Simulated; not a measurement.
Reaction (ligand exchange at the As–C bond): `B[AsH]CO` + NH₃ → `B[AsH]N` + CH₃OH

Computed with an electronic-structure code on PBE0-D4/def2-TZVP structures; ΔE is electronic, products minus reactants. CBS: MP2 limit from def2 TZ/QZ plus the TZ coupled-cluster correction, frozen cores. This one scheme is used for every species. DFT in def2-TZVPP. B3LYP here is the variant with VWN-RPA as its local correlation; programs differ in this. HSE06 is defined as in plane-wave codes. For As outer-core shells are correlated without core-valence functions, which leaves a few kJ/mol of doubt a bond. Scalar relativity is left out up to krypton. Each species was taken in one conformer, which may not be the lowest.

| level | ΔE (kJ/mol) | difference from CCSD(T)/CBS |
| --- | --- | --- |
| PBE-D4 | 13.1 | -2.8 |
| revPBE-D4 | 13.5 | -2.4 |
| BLYP-D4 | 10.5 | -5.4 |
| r2SCAN-D4 | 13.4 | -2.5 |
| B97M-V | 9.8 | -6.1 |
| PBE0-D4 | 13.9 | -2.0 |
| r2SCANh-D4 | 13.8 | -2.1 |
| r2SCAN0-D4 | 14.2 | -1.7 |
| HSE06-D4 | 13.8 | -2.1 |
| BHLYP-D4 | 10.7 | -5.2 |
| CAM-B3LYP-D4 | 10.5 | -5.4 |
| ωB97X-V | 12.0 | -3.9 |
| ωB97M-V | 13.8 | -2.1 |
| B2PLYP | 10.4 | -5.5 |
| PBE-QIDH | 14.5 | -1.4 |
| PBE | 10.6 | -5.3 |
| revPBE | 8.7 | -7.2 |
| BLYP | 5.4 | -10.5 |
| PBE0 | 11.6 | -4.3 |
| B3LYP | 6.9 | -9.0 |
| r2SCANh | 13.0 | -2.9 |
| r2SCAN0 | 13.3 | -2.6 |
| HSE06 | 11.5 | -4.4 |
| BHLYP | 7.1 | -8.8 |
| CAM-B3LYP | 8.0 | -7.9 |
| LC-ωPBE | 11.2 | -4.7 |
| RPA@PBE/def2-TZVPP | 12.4 | -3.5 |
| HF/def2-SVP | 7.2 | -8.7 |
| MP2/def2-SVP | 18.1 | 2.2 |
| CCSD/def2-SVP | 14.2 | -1.7 |
| CCSD(T)/def2-SVP | 14.9 | -1.0 |
| HF/def2-TZVPP | 3.5 | -12.4 |
| MP2/def2-TZVPP | 18.6 | 2.7 |
| CCSD/def2-TZVPP | 14.3 | -1.6 |
| CCSD(T)/def2-TZVPP | 15.5 | -0.4 |
| HF/def2-QZVPP | 2.7 | -13.2 |
| MP2/def2-QZVPP | 18.5 | 2.6 |
| SCS-MP2/def2-QZVPP | 13.7 | -2.2 |
| HF/CBS(def2) | 2.6 | -13.3 |
| CCSD/CBS(def2) | 14.6 | -1.3 |
| CCSD(T)/CBS | 15.9 | 0 |

Largest T1 diagnostic among the species: 0.014.

The D4 term adds +4.1 kJ/mol with B3LYP and +2.3 kJ/mol with PBE0; it sums over pairs of atoms, weighted by their polarisabilities, and B3LYP, whose exchange is more repulsive, gets the larger term. In def2-TZVPP, CCSD(T) changes the Hartree–Fock value by +12.0 kJ/mol (the triples alone add +1.2 kJ/mol) and MP2 changes it by +15.1 kJ/mol. Leaving LDA and LC-ωPBE aside and taking each functional with its dispersion term where it has one, the values spread over 4.7 kJ/mol, from B97M-V to PBE-QIDH. LDA lies +4.8 kJ/mol from PBE without D4.

CCSD(T)/CBS has its own doubt, a few kJ/mol and more with outer-core shells, so smaller differences from it don't rank the levels.

Wall-clock times of runs on species here (4 to 10 atoms): revPBE-D4/def2-TZVPP single point (4 runs), 0.56 to 1.7 s each; PBE-D4/def2-TZVPP single point (4 runs), 1.1 to 2 s each; B3LYP-D4/def2-TZVPP single point (4 runs), 0.83 to 3.7 s each; r2SCAN0-D4/def2-TZVPP single point (4 runs), 0.86 to 4.2 s each; PBE0-D4/def2-TZVP relaxation (4 runs), 2.4 to 27 s each; PBE0-D4/def2-TZVP vibrational analysis (4 runs), 7.5 s to 1.9 min each. They ran on 2 to 4 threads of AMD EPYC 7R13 or Arm Neoverse V2 (where recorded). Some hosts were shared with other jobs. The program was a development build.
